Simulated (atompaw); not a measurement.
# Pseudopotential generation for promethium (Pm): PAW (atompaw), PBE, scalar-relativistic.

atompaw 4.2.0.5 was run on this input:

```
Pm 61
GGA-PBE scalarrelativistic loggrid 2001 logderivrange -5 5 251
6 6 5 4 0 0
6 0 1.5
6 1 0
5 2 0
4 3 5
0 0 0
c
c
c
c
v
v
c
c
c
v
v
c
c
v
v
3
3.00 2.50 2.65 2.70
n
n
y
1.65
n
y
0.45
n
custom rrkj vanderbiltortho besselshape
bessel
2.20
3.00
2.55
3.00
2.65
3.00
0.80
0.80
PWSCFOUT
UPFDX 0.0125d0 UPFXMIN -7.d0 UPFZMESH 61.d0
END
```

Command:

```bash
atompaw < Pm.input > Pm.log
```

Output (summary file):

```
Completed calculations for Pm (AE)

 Exchange-correlation type: GGA, Perdew-Burke-Ernzerhof

 Radial integration grid is logarithmic
 r0 =   1.1058793E-04 h =   6.7458638E-03   n =      2001 rmax =   8.0000000E+01

 Scalar relativistic calculation

 AEatom converged in  81 iterations
   nz     =  61.00
   delta  =       2.179663303673E-16

 All Electron Orbital energies:
  n  l      occupancy      energy
  1  0      2.0000000E+00 -3.3094515E+03
  2  0      2.0000000E+00 -5.3824757E+02
  3  0      2.0000000E+00 -1.1753662E+02
  4  0      2.0000000E+00 -2.3537109E+01
  5  0      2.0000000E+00 -3.2898551E+00
  6  0      1.5000000E+00 -4.3002397E-01
  2  1      6.0000000E+00 -4.8066521E+02
  3  1      6.0000000E+00 -9.9458739E+01
  4  1      6.0000000E+00 -1.7606150E+01
  5  1      6.0000000E+00 -1.8783883E+00
  6  1      0.0000000E+00 -2.3268511E-01
  3  2      1.0000000E+01 -7.4693264E+01
  4  2      1.0000000E+01 -9.2320245E+00
  5  2      0.0000000E+00 -3.2410671E-01
  4  3      5.0000000E+00 -3.6813661E-01

 Total energy
   Total                    :   -20040.95976192986200

 ---
 Completed calculations for Pm (SC)

 Exchange-correlation type: GGA, Perdew-Burke-Ernzerhof

 Radial integration grid is logarithmic
 r0 =   1.1058793E-04 h =   6.7458638E-03   n =      2001 rmax =   8.0000000E+01

 Scalar relativistic calculation

 SCatom converged in   3 iterations
   nz     =  61.00
   delta  =       5.408248875275E-17

 Valence Electron Orbital energies:
  n  l      occupancy      energy
   5  0      2.0000000E+00 -3.2898551E+00
   6  0      1.5000000E+00 -4.3002397E-01
   5  1      6.0000000E+00 -1.8783883E+00
   6  1      0.0000000E+00 -2.3268511E-01
   5  2      0.0000000E+00 -3.2410671E-01
   4  3      5.0000000E+00 -3.6813661E-01

 Total energy
   Total                    :   -20040.95976192803937
   Valence                  :     -568.70677464194603

 PAW parameters:
       lmax =            3
         rc =    3.0147036244253580
        irc =         1515
   rc_shape =    2.5126949783284545
    rc_vloc =    2.6520292359007502
    rc_core =    2.7062489457014269
   Vloc: truncated form - Vps(r)=A.sin(qr)/r for r<rc
   Projector type: RRKJ pseudization + Vanderbilt ortho.
   Bessel compensation charge shape zeroed at   2.5127E+00

 Number of basis functions     8
 No.   n  nodes  l      Energy         Cp coeff         Occ
  1    5    4    0   -0.3289855E+01 -0.3245401E+00  0.2000000E+01
  2    6    5    0   -0.4300240E+00  0.8661031E+01  0.1500000E+01
  3    5    3    1   -0.1878388E+01 -0.1354578E+01  0.6000000E+01
  4    6    4    1   -0.2326851E+00 -0.3306807E+01  0.0000000E+00
  5    5    2    2   -0.3241067E+00 -0.4326372E+01  0.0000000E+00
  6  999    3    2    0.1650000E+01 -0.3151885E+00  0.0000000E+00
  7    4    0    3   -0.3681366E+00 -0.1990851E+01  0.5000000E+01
  8  999    1    3    0.4500000E+00 -0.5698472E+01  0.0000000E+00

 Eigenvalues of overlap operator (in the basis of projectors):
    1        8.98608013E-02
    2        1.04575140E-01
    3        2.71985684E-01
    4        1.13488496E+00
    5        8.34603756E+00
    6        2.40115739E+01
    7        2.50285151E+01
    8        5.41890994E+01

 Orbital leakage outside PAW augmentation regions
   orb  is_core?  %out_of_sphere
   1 0    T           0.00
   2 0    T           0.00
   3 0    T           0.00
   4 0    T           0.00
   5 0    F           0.60
   6 0    F          79.87
   2 1    T           0.00
   3 1    T          -0.00
   4 1    T           0.00
   5 1    F           3.11
   6 1    F          93.48
   3 2    T           0.00
   4 2    T           0.00
   5 2    F          42.59
   4 3    F           1.98

 Summary of PAW energies
   Total valence energy     :   -568.70616916571510
   Smooth energy            :    140.98278835663075
   One center               :   -709.68895752234585
   Smooth kinetic           :    116.18327395794940
   Vloc energy              :     34.87115531443480
   Smooth exch-corr         :    -17.30568419958154
   One-center xc            :   -439.81023658700809
```

The run took about 60 s on one core of a shared server CPU.
